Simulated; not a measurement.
Ag II, configuration [Kr] 4d9 5d1 (not the ground configuration). Method: Dirac Kohn-Sham, PBE, spin-unpolarised, spherical densities, finite nucleus; open shells are shared between the two j in proportion to 2j + 1; Fermi nuclear charge, rms radius 4.5454 fm; computed with a radial shooting solver on a logarithmic mesh with Libxc functionals.

Spin-orbit splittings of the eigenvalues, e(l+1/2) - e(l-1/2), with zeta = 2 splitting/(2l+1) and mean radii in bohr:

shell  occ.  splitting (eV)   zeta (eV)  <r> j=l-1/2  <r> j=l+1/2
2p        6           175.3       116.9       0.1141       0.1192
3p        6           30.94       20.63       0.3600       0.3709
3d       10           6.231       2.492       0.3437       0.3472
4p        6           5.131       3.421       0.9747        1.005
4d        9          0.6151      0.2460        1.303        1.320
4f        0      0.00003681  0.00001052        8.753        8.753
5p        0          0.3802      0.2535        3.241        3.350
5d        1         0.02182    0.008730        5.771        5.802

Time and hardware: the run behind this needed 0.21 s (wall time) on one thread (processor not recorded).
